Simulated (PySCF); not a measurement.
# Simulated absorption spectrum

Compound: C3H5F3Se2.
SMILES with atom numbers: `[CH3:1][Se:2][Se:3][CH2:4][C:5]([F:6])([F:7])[F:8]` (hydrogens: H9, H10, H11 on C1; H12, H13 on C4)

Computed with PySCF 2.14.0, density-fitted response routines, TDDFT CAM-B3LYP/def2-SVPD, vertical, gas phase, core orbitals frozen in the response. Geometry: PBE0-D3(BJ)/def2-SVP, one conformer, isolated molecule. Relativistic effects, spin–orbit coupling among them, are left out although an element past zinc is present. Torsions of this conformer, `[CH3:1][Se:2][Se:3][CH2:4][C:5]([F:6])([F:7])[F:8]`: C1–Se2–Se3–C4 92°, Se2–Se3–C4–C5 84°, Se3–C4–C5–F6 61°.

Broadening: Gaussians 0.4 eV wide at half height, area fixed by f = 4.319×10⁻⁹ ∫ε dν̃. The width is an assumption, not a result. The curve ends short of the highest state used, and states not computed would add to its high-energy end.

E (eV), ε (L mol⁻¹ cm⁻¹) and a bar:
```
     3.37          0 
     3.43          1 
     3.50          5 
     3.57         14 #
     3.64         34 ##
     3.71         71 #####
     3.78        128 #########
     3.85        202 ##############
     3.92        283 ###################
     3.99        360 ########################
     4.06        417 ############################
     4.13        443 ##############################
     4.20        424 #############################
     4.27        361 ########################
     4.34        268 ##################
     4.41        171 ############
     4.47        103 #######
     4.54         49 ###
     4.61         20 #
     4.68          7 
     4.75          2 
     4.82          0 
     4.89          0 
     4.96          1 
     5.03          2 
     5.10          6 
     5.17         16 #
     5.24         37 ##
     5.31         71 #####
     5.38        116 ########
     5.45        162 ###########
     5.52        199 #############
     5.58        217 ###############
     5.65        230 ################
     5.72        247 #################
     5.79        279 ###################
```

(1) Locate the maxima and give the states behind the curve.

(2) Coming from long wavelengths, where does ε first pass 100 L mol⁻¹ cm⁻¹?

(3) On this curve, what absorbance would a 10⁻⁴ mol/L sample give at 280 nm over a 1 cm path?

## Answers

(1) 300 nm (4.14 eV), ε about 440, made up of S1 (28%) and S2 (72%) (ε in L mol⁻¹ cm⁻¹; maxima over ε = 5, shares over 10%). At its high-energy end, 5.79 eV, the curve is still rising (ε about 280, from S3 and S5). The states used: S1 3.97 eV (f 0.0030); S2 4.20 eV (f 0.0051); S3 5.54 eV (f 0.0024); S4 5.66 eV (f 0.0005); S5 5.95 eV (f 0.0044); S6 6.39 eV (f 0.038).

(2) At about 331 nm (3.75 eV), 0.22 eV below S1.

(3) 280 nm is 4.428 eV, where ε is about 150 L mol⁻¹ cm⁻¹, so A = ε c l ≈ 0.015 (Beer–Lambert, with the gas-phase spectrum and the assumed width).

Cost: the TDDFT CAM-B3LYP/def2-SVPD run behind this (13 atoms in its input) took 1.7 min of wall time on one thread (processor not recorded).
